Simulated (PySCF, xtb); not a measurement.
C5H6O2, SMILES O=CCC1=COC1.

GFN2-xTB run with xtb at its own geometry gives an orbital gap of 3.18 eV and a dipole moment of 2.00 D.

Geometry: PBE0-D3(BJ)/def2-SVP. The structure was generated by enumeration, and PubChem lists no compound with its InChIKey, so it may never have been made. One conformer was computed; it need not be the lowest.

### Question
What does PBE0/def2-TZVP in PySCF give? (The exact figures need the calculation; the answer reports its results.)

### Answer
gap 5.70 eV (levels -6.65 and -0.96 eV), dipole 1.98 D.
